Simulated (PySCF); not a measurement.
C4H10Te2.
Z-matrix (Å and degrees, PBE0-D3(BJ)/def2-SVP geometry), rows numbered from 1:
```
C 
C   1  1.5112
Te  2  2.1820  1  114.49
Te  3  2.6999  2   98.55  1    56.89
C   4  2.1825  3   98.18  2   -89.54
C   5  1.5114  4  114.23  3   -62.45
H   1  1.1027  2  110.50  3  -179.61
H   1  1.1016  2  110.90  3   -60.69
H   1  1.1005  2  111.71  3    60.05
H   2  1.1020  1  112.17  3  -116.83
H   2  1.0987  1  112.28  3   121.47
H   5  1.1021  4  103.26  3   175.25
H   5  1.0983  4  106.19  3    61.94
H   6  1.1003  5  111.69  4   -60.01
H   6  1.1013  5  110.96  4    60.46
H   6  1.1030  5  110.41  4   179.68
```

The calculation used PBE0-D3(BJ)/def2-SVP geometry optimisation, gas phase, def2 core potentials past Kr (PySCF).

Masses are those of the commonest isotopes; rigid-rotor values at the optimised geometry. The values belong to one conformer with, in the numbering `[CH3:1][CH2:2][Te:3][Te:4][CH2:5][CH3:6]`, C1–C2–Te3–Te4 57°, C2–Te3–Te4–C5 -90°, Te3–Te4–C5–C6 -62°.

Q: Give the principal moments of inertia and the rotational constants in GHz.

A: Ia = 358.29, Ib = 816.47, Ic = 827.22 u·Å²; 505379 MHz·u·Å²/I gives 1411, 619.0 and 610.9 MHz, that is A = 1.4105, B = 0.6190, C = 0.6109 GHz.

Q: What kind of rotor is it?

A: A near-prolate asymmetric top; Ray's κ = -0.980.

Q: Is it planar, by Δ = Ic − Ia − Ib?

A: Not planar: Δ = Ic − Ia − Ib = -347.54 u·Å². For a rigid frame Δ = −2 Σ m c², so Σ m c² = 173.77 u·Å² lies off the ab plane: 31.16 from hydrogen and 142.61 from heavier atoms. The atom farthest from that plane is 3.15 Å away.

Q: Give the coordinates in the principal-axis frame, origin at the centre of mass.

A: The sense of each axis is arbitrary; atoms in the order of the calculation.
```
atom  mass (u)   a (Å)   b (Å)   c (Å)
  C1    12.000   1.528   2.553  -0.542
  C2    12.000   2.164   1.209  -0.818
 Te3   129.906   1.288  -0.451   0.294
 Te4   129.906  -1.268  -0.184  -0.534
  C5    12.000  -1.957   1.182   1.022
  C6    12.000  -1.896   0.612   2.420
  H7     1.008   2.015   3.340  -1.141
  H8     1.008   0.461   2.546  -0.813
  H9     1.008   1.610   2.831   0.520
 H10     1.008   3.222   1.179  -0.513
 H11     1.008   2.111   0.934  -1.880
 H12     1.008  -2.987   1.421   0.712
 H13     1.008  -1.355   2.095   0.917
 H14     1.008  -2.517  -0.291   2.519
 H15     1.008  -0.863   0.343   2.692
 H16     1.008  -2.252   1.354   3.155
```

Q: Where do the levels up to J = 5 lie, in cm⁻¹?

A: Above 0(0,0):
J = 1: 1(0,1) 0.0410, 1(1,1) 0.0674, 1(1,0) 0.0677
J = 2: 2(0,2) 0.1231, 2(1,2) 0.1492, 2(1,1) 0.1500, 2(2,1) 0.2292, 2(2,0) 0.2292
J = 3: 3(0,3) 0.2461, 3(1,3) 0.2719, 3(1,2) 0.2735, 3(2,2) 0.3523, 3(2,1) 0.3523, 3(3,1) 0.4850, 3(3,0) 0.4850
J = 4: 4(0,4) 0.4102, 4(1,4) 0.4354, 4(1,3) 0.4381, 4(2,3) 0.5164, 4(2,2) 0.5164, 4(3,2) 0.6491, 4(3,1) 0.6491, 4(4,1) 0.8349, 4(4,0) 0.8349
J = 5: 5(0,5) 0.6153, 5(1,5) 0.6399, 5(1,4) 0.6439, 5(2,4) 0.7215, 5(2,3) 0.7216, 5(3,3) 0.8542, 5(3,2) 0.8542, 5(4,2) 1.0400, 5(4,1) 1.0400, 5(5,1) 1.2788, 5(5,0) 1.2788
The levels of one J sum to (2J + 1)J(J + 1)(A + B + C)/3.

Q: Which lines would a microwave search look for?

A: The dipole components are |μa| = 0.11 D, |μb| = 1.74 D, |μc| = 0.32 D. Intensities carry the squares of the components, which stand as 0.00 : 1.00 : 0.03 (a : b : c). Some lines, for components of 0.1 D or more:

```
type  branch         J(Ka,Kc)   MHz  lower level (cm⁻¹)
   c       Q  2(1,2) ← 2(0,2)   784               0.123
   c       Q  1(1,1) ← 1(0,1)   792               0.041
   b       Q  1(1,0) ← 1(0,1)   800               0.041
   a       R  1(0,1) ← 0(0,0)  1230               0.000
   b       R  2(0,2) ← 1(1,1)  1668               0.067
   b       R  1(1,1) ← 0(0,0)  2021               0.000
   c       R  1(1,0) ← 0(0,0)  2030               0.000
   c       Q  2(2,1) ← 2(1,1)  2375               0.150
   b       Q  2(2,0) ← 2(1,1)  2375               0.150
   a       R  2(1,2) ← 1(1,1)  2452               0.067
   a       R  2(0,2) ← 1(0,1)  2460               0.041
   a       R  2(1,1) ← 1(1,0)  2468               0.068
   b       R  2(1,2) ← 1(0,1)  3243               0.041
   c       R  2(1,1) ← 1(0,1)  3267               0.041
   b       R  2(2,1) ← 1(1,0)  4843               0.068
   c       R  2(2,0) ← 1(1,0)  4843               0.068
   c       R  2(2,1) ← 1(1,1)  4851               0.067
```

No frequency check. No vibrational averaging or centrifugal distortion is included, and the geometry carries the error of its method. A rigid rotor knows nothing of internal rotation, which can split or shift real lines.

Cost: the PBE0-D3(BJ)/def2-SVP geometry optimisation behind this (16 atoms in its input) took 73 s of wall time on one thread of Arm Neoverse V2, with a peak memory of 0.64 GiB. The host was shared, so the time is rough.
